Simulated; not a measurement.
Species: the actinium ion Ac2+. Configuration: [Rn] 6d1 (not the ground configuration).

Method: Dirac Kohn-Sham, AM05, spin-unpolarised, spherical densities, finite nucleus; open shells fill j = l - 1/2 first; Fermi nuclear charge, rms radius 5.6697 fm; computed with a radial shooting solver on a logarithmic mesh with Libxc functionals.

Energy parts (eV):
| part | energy |
|---|---|
| total | -700972.90 |
| kinetic | 842947.06 |
| electron-nucleus | -1794496.22 |
| Hartree | 262478.48 |
| exchange-correlation | -11902.23 |

Orbitals (lengths in bohr, moments of r in powers of bohr; <r^-3> diverges for s and p1/2; r(max) is where P^2 peaks):
| orbital | occ. | eigenvalue (eV) | <r^2> | <r^-3> | <1/r> | r(max) |
|---|---|---|---|---|---|---|
| 1s1/2 | 2 | -106694.8 | 0.0002877 | - | 115.5 | 0.008623 |
| 2s1/2 | 2 | -19689.67 | 0.004261 | - | 29.01 | 0.05108 |
| 2p1/2 | 2 | -18984.68 | 0.002953 | - | 28.99 | 0.03673 |
| 2p3/2 | 4 | -15739.07 | 0.004122 | 31310 | 21.93 | 0.04528 |
| 3s1/2 | 2 | -4918.072 | 0.02756 | - | 10.59 | 0.1440 |
| 3p1/2 | 2 | -4593.972 | 0.02482 | - | 10.51 | 0.1334 |
| 3p3/2 | 4 | -3853.009 | 0.03099 | 7651 | 8.645 | 0.1505 |
| 3d3/2 | 4 | -3326.436 | 0.02336 | 1357 | 8.550 | 0.1160 |
| 3d5/2 | 6 | -3173.410 | 0.02501 | 1064 | 8.162 | 0.1206 |
| 4s1/2 | 2 | -1230.127 | 0.1290 | - | 4.533 | 0.3211 |
| 4p1/2 | 2 | -1085.057 | 0.1291 | - | 4.427 | 0.3173 |
| 4p3/2 | 4 | -895.0188 | 0.1578 | 1978 | 3.782 | 0.3510 |
| 4d3/2 | 4 | -660.2010 | 0.1588 | 326.4 | 3.600 | 0.3394 |
| 4d5/2 | 6 | -624.9475 | 0.1682 | 249.3 | 3.463 | 0.3492 |
| 4f5/2 | 6 | -316.9231 | 0.1666 | 59.85 | 3.180 | 0.2996 |
| 4f7/2 | 8 | -308.0421 | 0.1714 | 56.24 | 3.129 | 0.3040 |
| 5s1/2 | 2 | -273.6491 | 0.5716 | - | 1.983 | 0.6751 |
| 5p1/2 | 2 | -218.8342 | 0.6279 | - | 1.871 | 0.6974 |
| 5p3/2 | 4 | -175.9796 | 0.7700 | 443.8 | 1.635 | 0.7700 |
| 5d3/2 | 4 | -95.7888 | 1.015 | 58.49 | 1.404 | 0.8441 |
| 5d5/2 | 6 | -89.5853 | 1.080 | 44.03 | 1.354 | 0.8689 |
| 5f5/2 | 0 | -12.1969 | 3.995 | 3.472 | 0.7568 | 1.241 |
| 5f7/2 | 0 | -11.7179 | 4.244 | 3.151 | 0.7358 | 1.269 |
| 6s1/2 | 2 | -52.7141 | 2.858 | - | 0.8267 | 1.464 |
| 6p1/2 | 2 | -37.4393 | 3.621 | - | 0.7282 | 1.611 |
| 6p3/2 | 4 | -30.5769 | 4.578 | 69.19 | 0.6360 | 1.805 |
| 6d3/2 | 1 | -13.5173 | 9.535 | 5.300 | 0.4377 | 2.438 |
| 6d5/2 | 0 | -12.9617 | 10.21 | 3.946 | 0.4220 | 2.524 |
| 7s1/2 | 0 | -13.7042 | 15.64 | - | 0.3391 | 3.425 |

The highest occupied level is 6d3/2 at -13.517 eV. The configuration is held as typed, so some empty levels lie below it. The density falls to 0.001 e/bohr^3 at r = 4.15 bohr. Summed over all electrons, <r^2> = 62.50 bohr^2, which gives a Langevin (diamagnetic) susceptibility term of -49.5 x 10^-6 cm^3/mol. The electron density at the nucleus is 4.832e+06 e/bohr^3.

Cost: the calculation behind this needed 0.23 s of wall time on one thread (processor not recorded).
